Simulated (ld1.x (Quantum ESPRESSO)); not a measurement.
# An odd input for ld1.x (Quantum ESPRESSO) 7.5 (neptunium)

Command:

```bash
ld1.x < Np.in > Np.out
```

Input:

```
&input
   title='Np', zed=93., rel=1, dft='LDA+U', iswitch=3,
   config='[Rn] 5f4 6d1 7s1 7p0',
   nld=4, rlderiv=3.70, eminld=-6.0, emaxld=5.0, deld=0.02
 /
 &inputp
   pseudotype=1, tm=.true., lloc=2,
   nlcc=.false.,
   file_pseudopw='Np.pp', file_wfcaegen='ae.wfc', file_wfcncgen='nc.wfc'
 /
4
6S  1  0   2.00   0.00  1.80  1.80  0.0
6P  2  1   6.00   0.00  1.90  1.90  0.0
5F  4  3   4.00   0.00  0.95  0.95  0.0
6D  3  2   1.00   0.00  3.40  3.40  0.0
 &test
   configts(1)='5f4 6s2 6p6 6d1 7s1 7p0'
 /
```

This is an input that runs to its end, with one change: functional typed as LDA+U. The unchanged file is no sound one. The potential misses its own reference levels by up to 0.3 eV.

**Question.** How does the run end?

**Answer.** The program refuses the input: "set_dft_from_name: LDA+U: unrecognized dft".

```
Program LD1 v.7.5

 %%%%%%%%%%%%%%%%%%%%%%%%%%%%%%%%%%%%%%%%%%%%%%%%%%%%%%%%%%%%%%%%%%%%%%%%%%%%%%
     Error in routine set_dft_from_name (1):
     LDA+U: unrecognized dft
 %%%%%%%%%%%%%%%%%%%%%%%%%%%%%%%%%%%%%%%%%%%%%%%%%%%%%%%%%%%%%%%%%%%%%%%%%%%%%%

     stopping ...
```
